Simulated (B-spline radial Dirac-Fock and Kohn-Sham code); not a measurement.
**Binding energies of Cm³⁵⁺**

System: the Cm³⁵⁺ ion in the configuration [Kr] 4d10 4f14 5s1; nuclear rms radius 5.8153 fm (A = 247).

The computed values come from an atomic code on a B-spline grid: Dirac-Fock ΔSCF + Breit + QED. Correlation and solid-state effects are left out. Energies are counted from the vacuum level. Subshells whose hole state is unreliable or did not converge are left out.

All terms are in eV, carry their sign (relaxation lowers the binding energy) and add up to the binding energy; ⟨r⟩ is the mean radius of the orbital in the initial state.

```csv
subshell,−ε (Koopmans),relaxation,Gaunt,retardation,QED,binding energy,⟨r⟩ (bohr)
K,130346.2,-90.18,-616.48,59.76,-298.66,129400.7,0.013
L1,25849.3,-47.57,-77.15,6.12,-50.92,25679.8,0.053
L2,24980.6,-53.14,-129.41,11.91,-5.13,24804.8,0.043
L3,20231.5,-46.43,-80.28,19.57,-6.96,20117.4,0.053
M1,7507.6,-21.51,-16.22,1.37,-12.04,7459.2,0.138
M2,7112.4,-22.61,-26.70,2.05,-1.62,7063.6,0.129
M3,5991.2,-19.16,-16.25,4.14,-1.95,5957.9,0.148
M4,5378.2,-22.66,-12.40,1.32,0.74,5345.2,0.128
M5,5157.4,-21.53,-8.96,1.43,0.20,5128.5,0.133
N2,2588.0,-4.96,-7.08,0.57,-0.41,2576.2,0.293
N3,2278.8,-3.69,-4.13,1.14,-0.52,2271.6,0.327
N4,1991.0,-4.07,-2.76,0.30,0.19,1984.7,0.321
N5,1933.7,-3.69,-1.90,0.34,0.06,1928.5,0.331
N6,1557.3,-4.55,-0.77,0.04,0.18,?,0.311
N7,1541.7,-4.33,-0.36,0.05,0.13,1537.2,0.316
O1,1332.2,-0.46,-1.54,0.16,-1.10,1329.3,0.563
```

Q: Which binding energy belongs in the row of N6?

A: 1552.2 eV, the sum of the terms in that row (to rounding).

For the deepest level, K (1s), the Breit terms make up -0.430 % of the binding energy, QED -0.231 % and orbital relaxation -0.070 %.

Spin-orbit splittings: 2p 4687.5 eV, 3p 1105.6 eV, 3d 216.6 eV, 4p 304.5 eV, 4d 56.15 eV, 4f 15.03 eV.

Going to the tabulated ground configuration of the next ion removes an electron from O1 (5s), computed at 1329.3 eV. NIST lists 1340 ± 70 eV as the ionisation energy of this species (theoretical), +10.73 eV from the computed value, within the stated uncertainty.
